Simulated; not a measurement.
Reactions of C₈H₁₆, SMILES `CC/C=C/C(C)(C)C`.

Computed with an electronic-structure code on PBE0-D4/def2-TZVP structures; ΔE is electronic, products minus reactants. CBS: MP2 limit from def2 TZ/QZ plus the TZ coupled-cluster correction, frozen cores. This one scheme is used for every species, atoms too. Double bonds are as drawn, so ΔE can hold a change between cis and trans. Functionals use def2-TZVPP. No spin–orbit coupling; open shells (•) take unrestricted orbitals. Spin–orbit coupling would lower the free atoms: a little for C. Each species was taken in one conformer, which may not be the lowest.

```tsv
reaction	B2PLYP (kJ/mol)	r2SCAN-D4 (kJ/mol)	ωB97M-V (kJ/mol)	CCSD(T)/CBS(def2) (kJ/mol)
`CC/C=C/C(C)(C)C` → `CC(C)=CC(C)(C)C`	7	4	5	5
`CC/C=C/C(C)(C)C` → `C=C(C)CC(C)(C)C`	5	0	-1	-1
`CC/C=C/C(C)(C)C` → 8 C• + 16 H•	9690	9802	9803	9776
`CC/C=C/C(C)(C)C` + CH₄ → `C/C=C/CC` + `CC(C)C`	7	13	14	16
`CC/C=C/C(C)(C)C` → `C[C@@H]1CCC[C@H](C)C1`	-73	-85	-87	-83
`CC/C=C/C(C)(C)C` + `CC(C)C` → `CC(C)(C)/C=C/C(C)(C)C` + `CC`	-1	-5	-7	-7
`CC/C=C/C(C)(C)C` → `C[C@H]1CC[C@@H](C)CC1`	-65	-77	-80	-76
`CC/C=C/C(C)(C)C` → `CCC1CCCCC1`	-63	-74	-77	-73
`CC/C=C/C(C)(C)C` → `C=C(C)C(CC)CC`	5	3	1	3
`CC/C=C/C(C)(C)C` → `CC(C)/C=C/C(C)C`	1	2	3	3
```

Largest T1 diagnostic: 0.009, for `C/C=C/CC`.

Wall times of runs on species here: PBE0-D4/def2-TZVP vibrational analysis (4 runs), 1.7 s to 2.1 min each. They ran on 2 to 4 threads of Intel Xeon 6975P-C (where recorded). Some shared hosts; development build.
